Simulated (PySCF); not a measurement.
Compound: C7H4N (doublet state).
Cartesian coordinates in Å at the GFN2-xTB level; atoms count from 1:
```
atom  x, y, z in Å
C1    -3.5139   -0.1054   -0.1827
C2    -2.7129    0.8786    0.1199
C3    -1.3031    0.7438    0.1384
C4    -0.1029    0.5864    0.1433
C5     1.2879    0.4469    0.1599
C6     1.9102   -0.7093   -0.1339
C7     3.3072   -0.8284   -0.1117
N8     4.4507   -0.9311   -0.0946
H9    -3.4523   -1.1305   -0.4644
H10   -3.0876    1.8648    0.3765
H11    1.8615    1.3274    0.4246
H12    1.3565   -1.5997   -0.4012
```

The species is `[H]/[C]=C\C#C/C=C/C#N` [radical].

Computed with UKS B3LYP, pcH-1 on C H N, non-relativistic, mean-field spin-orbit, GIAO in PySCF. Isolated species at its GFN2-xTB geometry, gas phase. Couplings are sensitive to structure, and on GFN2-xTB geometries they can be far from those on DFT ones. The SCF solution wasn't tested for stability.

Question: Where do the isotropic ENDOR lines of H10, H9, H12 and H11 fall at 336.5 mT, to first order?

Answer: For S = 1/2 in fast tumbling each set of equivalent nuclei gives two lines, ν± = |νn ± a/2| to first order, with νn = g_N μN B/h and μN/h = 7.62259 MHz/T.

```csv
nuclei,isotope,g_N,νn (MHz),a_iso (MHz),lower line (MHz),upper line (MHz)
H10,1H,5.5857,14.33,106.62,38.98,67.64
H9,1H,5.5857,14.33,37.44,4.39,33.05
H12,1H,5.5857,14.33,2.55,13.05,15.60
H11,1H,5.5857,14.33,-0.55,14.05,14.60
```

Question: Which pairs are centred on the nuclear Larmor frequency, and which on half the coupling?

Answer: Centred on νn, since |a| < 2νn: H12 and H11. Centred on |a|/2 and split by 2νn: H10 and H9.

Largest spin populations (Mulliken): C1 (+1.09), C2 (-0.16) and C3 (+0.08). C1 is the only atom above +0.15. The positive populations add up to 1.25 and the negative ones to -0.25, together 2S = 1.

Time: 48 s of wall time (with the writing of density and orbital grids); peak memory 0.89 GiB. Hardware: one thread of an Arm Neoverse V2, no GPU (shared host).
